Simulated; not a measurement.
A thermochemical cycle in electronic energies (no zero-point or thermal terms), species as SMILES, kcal/mol. Each molecule is optimised on its own at B3LYP-D3(BJ)/def2-TZVP, one conformer each, not searched for the lowest. Cores are frozen in the correlated levels unless marked. UHF or UKS for open shells. No spin-orbit coupling. Non-relativistic. Basis-set limits of correlation are two-point, X^-3; Hartree-Fock from the larger set. Anions need diffuse functions, of which def2-TZVPD holds fewer than the aug- sets.

```tsv
step	CCSD(T)/CBS(aug-cc-pV(T+d)Z,aug-cc-pV(Q+d)Z)	PBE/def2-TZVPD
bond energy D: OB(O)P → OB(O)[PH] + H atom	89.1	85.2
electron affinity EA, positive where the anion is bound: OB(O)[PH] + e- → OB(O)[PH-]	43.8	40.9
ionisation of the H atom at the same level, IE	313.7	313.5
```

**Question.** Find the deprotonation energy A: OB(O)P → OB(O)[PH-] + H+.

**Answer.** Breaking the bond, ionising the H atom and attaching the electron to the radical add up to the deprotonation, A = D + IE - EA. At CCSD(T)/CBS(aug-cc-pV(T+d)Z,aug-cc-pV(Q+d)Z): A = D + IE - EA = 89.1 + 313.7 - 43.8 = 359.0. At PBE/def2-TZVPD: A = D + IE - EA = 85.2 + 313.5 - 40.9 = 357.8. The functional differs from the first level by -3.9 in D, -2.9 in EA and -1.2 in A; for EA and A the gap mixes functional and basis. The site is the one shown; other sites or isomers of the anion may lie lower.
